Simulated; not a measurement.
Sg, configuration [Rn] 5f14 6d5 7s1 (not the ground configuration).

Method: scalar-relativistic Kohn-Sham, r2SCAN, spin-polarised, spherical densities, finite nucleus; open shells are filled with parallel spins first (spin-orbit coupling, left out, can overturn this in heavy ions); meta-GGA in the generalised Kohn-Sham scheme; Fermi nuclear charge, rms radius 5.97 fm (estimated from 0.836 A^(1/3) + 0.57 fm); computed with a radial shooting solver on a logarithmic mesh with Libxc functionals.

Energy parts (eV):
part                       energy
total                 -1100959.99
kinetic                1394892.77
electron-nucleus      -2878715.17
Hartree                 399579.47
exchange-correlation    -16717.06

Orbitals (lengths in bohr, moments of r in powers of bohr; r(max) is where P^2 peaks; r(90%) holds 90 % of the orbital's charge):
orbital  occ.  eigenvalue (eV)       <r^4>  r(90%)      <r>    r(max)
1s up       1        -165868.3   8.802e-08  0.0205  0.01087  0.006074
1s down     1        -165868.3   8.802e-08  0.0205  0.01087  0.006074
2s up       1        -32918.55  0.00001112  0.0718  0.04557   0.03812
2s down     1        -32918.41  0.00001112  0.0718  0.04557   0.03812
2p up       3        -25654.01  0.00001217  0.0734  0.04465   0.03432
2p down     3        -25653.89  0.00001217  0.0734  0.04465   0.03432
3s up       1        -8694.649   0.0003922   0.174   0.1183    0.1093
3s down     1        -8694.644   0.0003922   0.174   0.1183    0.1093
3p up       3        -6733.844   0.0005381   0.189   0.1262    0.1160
3p down     3        -6733.835   0.0005381   0.189   0.1262    0.1160
3d up       5        -5395.927   0.0004281   0.179   0.1160   0.09582
3d down     5        -5395.859   0.0004281   0.179   0.1160   0.09582
4s up       1        -2406.555    0.007422   0.361   0.2529    0.2424
4s down     1        -2406.469    0.007422   0.361   0.2529    0.2424
4p up       3        -1768.979     0.01134   0.402   0.2792    0.2664
4p down     3        -1768.916     0.01133   0.402   0.2792    0.2664
4d up       5        -1256.707     0.01386   0.425   0.2884    0.2690
4d down     5        -1256.620     0.01386   0.425   0.2884    0.2690
4f up       7        -760.0944     0.01326   0.421   0.2763    0.2286
4f down     7        -760.0082     0.01326   0.421   0.2762    0.2286
5s up       1        -583.0508      0.1152   0.714   0.5077    0.4887
5s down     1        -582.7934      0.1153   0.714   0.5077    0.4887
5p up       3        -376.2555      0.2016   0.822   0.5802    0.5521
5p down     3        -376.0583      0.2017   0.822   0.5804    0.5522
5d up       5        -194.9440      0.3674   0.957   0.6620    0.6103
5d down     5        -194.7863      0.3664   0.957   0.6619    0.6104
5f up       7         -28.4802       1.546    1.35   0.8675    0.7022
5f down     7         -27.9630       1.401    1.32   0.8570    0.7016
6s up       1         -90.5644       2.545    1.55    1.091     1.002
6s down     1         -89.6657       2.419    1.53    1.081    0.9995
6p up       3         -40.6619       7.251    2.02    1.392     1.226
6p down     3         -38.2693       6.405    1.95    1.358     1.213
6d up       5          -4.1097       89.67    3.74    2.369     1.771
7s up       1          -7.7267       149.2    4.31    2.946     2.530

The highest occupied level is 6d up at -4.110 eV. Summed over all electrons, <r^2> = 82.21 bohr^2, which gives a Langevin (diamagnetic) susceptibility term of -65.1 x 10^-6 cm^3/mol. Spin moment in Bohr magnetons: 6. The spin density at the nucleus is 624.6 e/bohr^3 (1s 3.5, 2s -8.4, 3s 5.5, 4s 9.3, 5s 2.7, 6s -152.0, 7s 764.1). The density falls to 0.001 e/bohr^3 at r = 4.69 bohr. The electron density at the nucleus is 2.34e+07 e/bohr^3 (large components only).

The run behind this took 0.31 s on one thread of AMD EPYC 7R43. The host was shared with other jobs, which can slow a run.
